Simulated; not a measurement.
PBE against PBE0 for CuH2. Each level is taken at its own relaxed geometries (where no basis is named, def2-TZVP; DFT functionals carry a dispersion term only where D3 is named).

The structure compared is the lowest at PBE0 among those that both levels reach and that pass the checks made (modes over 15 cm⁻¹, clear bonding, no singlet with degenerate open orbitals and, where defined, T1 under 0.022 for singlets or 0.03 for open shells and <S²> within 0.1 of the pure value). Its geometry at PBE0:

```xyz
3

Cu     0.0045     0.0082    -0.5025
H      1.3180    -0.0097     0.2630
H     -1.3225     0.0016     0.2395
```
Charge 0, spin multiplicity 2.

| quantity | PBE | r2SCAN | B3LYP (VWN5) | PBE0 | PBE − PBE0 |
|---|---|---|---|---|---|
| mean Cu–H bond of the doublet (Å) | 1.528 | 1.511 | 1.526 | 1.520 | +0.008 |
| highest mode of the doublet (cm⁻¹) | 1742 | 1808 | 1753 | 1780 | -38 |
| harmonic zero-point energy of the doublet (kcal/mol) | 5.69 | 5.91 | 5.73 | 5.82 | -0.13 |

Open shells are unrestricted. Only some starts were tried; other isomers or loose complexes may lie lower. Multiplicity 4 is left out (loose pieces at PBE0). Modes are matched by rank, not by symmetry. The multiplicity alone is fixed; the levels may sit in different spatial states. CCSD(T) was run as well and its T1 diagnostic is 0.067 or more at all its ends: a warning sign that the checks above can't see in DFT.

PBE0 is itself an approximate functional, so these are differences between two approximations. Differences are taken before rounding.
Like structures have the same bonds, angles within 12° and torsions within 30°; open shells and d-metal species must also agree within 0.045 Å and 12 % in the top mode, and such a diatomic may not be both longer by over 0.015 Å and stiffer by over 3 % at one level, to screen out the grossest mismatches of electronic state.
Bonds are judged by distance (1.2 times the sum of covalent radii, 1.32 for bridging hydrogen, 1.5 where pieces are held stiffly; atoms across a flat four-ring of two O, N, S or halogen bridges, and doubly bridged s-block atoms, are not joined).
